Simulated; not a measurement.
A set of 12 reactions (redistribution), with CCSD(T)/CBS values in kJ/mol:

```
                                                                                          reaction     ΔE
                   `C[Se][Ti]([OH])([F])[F]` + `NB(F)F` → `C[Se]B(F)F` + `[NH2][Ti]([OH])([F])[F]`   87.6
       `[OH][SnH2][SiH2]Cl` + `[CH3][AlH][O]C[SiH3]` → `[CH3][AlH][SnH2][OH]` + `[SiH3]CO[SiH2]Cl`    7.5
                                                         `CSB(Cl)Cl` + `CBF` → `CSB(F)Cl` + `CBCl`    2.0
                           `C[CH2][AlH][CH3]` + `[F][GaH][I]` → `C[CH2][AlH][I]` + `[CH3][GaH][F]`  -38.2
                                       `C[CH2][MgH]` + `CO[SiH](O)F` → `C[O][MgH]` + `CC[SiH](O)F`  -37.4
`CO[Si](O)([SiH3])Br` + `[OH][W]([F])(=[S])=[S]` → `O[Si](O)([SiH3])Br` + `C[O][W]([F])(=[S])=[S]`  -14.0
                               `B[TeH]` + `C=C(Cl)[SiH2][SiH3]` → `C=C(Cl)[TeH]` + `B[SiH2][SiH3]`  134.9
                       `OC[SiH](O)[SiH3]` + `CO[SiH](O)C=O` → `O=C[SiH](O)CO` + `CO[SiH](O)[SiH3]`   -2.9
                       `OB(F)[SiH2]S` + `CO[SiH2][SiH](O)F` → `O[SiH](F)[SiH2]S` + `CO[SiH2]B(O)F`  -14.2
               `C[SiH2]N[SiH](O)O` + `F[SiH2][O][GeH3]` → `O[SiH](O)[O][GeH3]` + `C[SiH2]N[SiH2]F`   -7.1
                     `[Cl][SnH2][GeH3]` + `C#CC[SiH2]C` → `C#[C][SnH2][Cl]` + `C[SiH2][CH2][GeH3]`   18.6
             `F[SiH2]C#[C][GeH3]` + `[CH3][AlH][SiH3]` → `[CH3][AlH][SiH2]F` + `[SiH3]C#[C][GeH3]`   18.2
```

Isolated molecules relaxed with PBE0-D4/def2-TZVP; ΔE leaves out vibrations. CBS: MP2 limit from def2 TZ/QZ plus the TZ coupled-cluster correction, frozen cores. This one scheme is used for every species. Functionals use def2-TZVPP. B3LYP here is the variant with VWN-RPA as its local correlation; programs differ in this. Elements past krypton have def2 core potentials. For Br, Ga, Ge, I, Mg, Se, Sn, Te, Ti, W outer-core shells are correlated without core-valence functions, which leaves a few kJ/mol of doubt a bond. Scalar relativity is left out up to krypton. Each species was taken in one conformer, which may not be the lowest.

Q: Give the mean, mean absolute and largest difference (level minus CCSD(T)/CBS, kJ/mol) for: PBE-D4, r2SCAN-D4, B3LYP-D4, ωB97X-V, ωB97M-V, B2PLYP, PBE, B3LYP, SCS-MP2/def2-TZVPP, CCSD/def2-TZVPP, HF/def2-QZVPP, MP2/def2-QZVPP, HF/CBS(def2), MP2/CBS(def2). (An estimate is asked.)

A: Computed: 
```json
{"level": "PBE-D4", "mean": "2.0", "mean absolute": "4.9", "largest": "24.1"}
{"level": "r2SCAN-D4", "mean": "1.8", "mean absolute": "4.1", "largest": "15.9"}
{"level": "B3LYP-D4", "mean": "2.3", "mean absolute": "3.8", "largest": "18.0"}
{"level": "ωB97X-V", "mean": "-0.1", "mean absolute": "2.9", "largest": "7.0"}
{"level": "ωB97M-V", "mean": "0.9", "mean absolute": "2.4", "largest": "7.4"}
{"level": "B2PLYP", "mean": "1.7", "mean absolute": "3.0", "largest": "7.9"}
{"level": "PBE", "mean": "2.0", "mean absolute": "5.1", "largest": "25.5"}
{"level": "B3LYP", "mean": "2.3", "mean absolute": "4.7", "largest": "20.4"}
{"level": "SCS-MP2/def2-TZVPP", "mean": "-0.4", "mean absolute": "2.2", "largest": "-10.2"}
{"level": "CCSD/def2-TZVPP", "mean": "-0.3", "mean absolute": "2.4", "largest": "-6.0"}
{"level": "HF/def2-QZVPP", "mean": "0.9", "mean absolute": "5.0", "largest": "11.2"}
{"level": "MP2/def2-QZVPP", "mean": "0.2", "mean absolute": "2.1", "largest": "5.8"}
{"level": "HF/CBS(def2)", "mean": "0.9", "mean absolute": "5.0", "largest": "11.2"}
{"level": "MP2/CBS(def2)", "mean": "0.1", "mean absolute": "2.2", "largest": "5.7"}
```

The largest T1 diagnostic in the set is 0.024, for `[NH2][Ti]([OH])([F])[F]` (customary mark 0.02).

CCSD(T)/CBS is a level of theory with its own doubt, and the functionals carry their triple-zeta basis error, so these figures describe this set and don't rank the functionals.

Wall times of runs on species here (4 to 15 atoms): PBE-D4/def2-TZVPP single point (48 runs), 0.8 to 14 s each on 2 to 8 threads, plus one NVIDIA H100 GPU for 5 of the runs; B3LYP-D4/def2-TZVPP single point (48 runs), 1.4 to 13 s each on 2 to 8 threads, plus one NVIDIA H100 GPU for 5 of the runs; B97M-V/def2-TZVPP single point (28 runs), 2.1 to 16 s each on 2 to 8 threads; CCSD(T)/def2-QZVPP single point (4 runs), 7 s to 7.5 min each on 2 threads, plus one NVIDIA H100 GPU for 3 of the runs; PBE0-D4/def2-TZVP relaxation (48 runs), 4.7 s to 3.7 min each on 2 to 8 threads, plus one NVIDIA H100 GPU for 6 of the runs; PBE0-D4/def2-TZVP vibrational analysis (27 runs), 26 s to 9 min each on 2 to 8 threads. They ran on various AMD EPYC, Arm Neoverse and Intel Xeon processors (where recorded). Some hosts and some GPUs were shared, and the program was a development build.
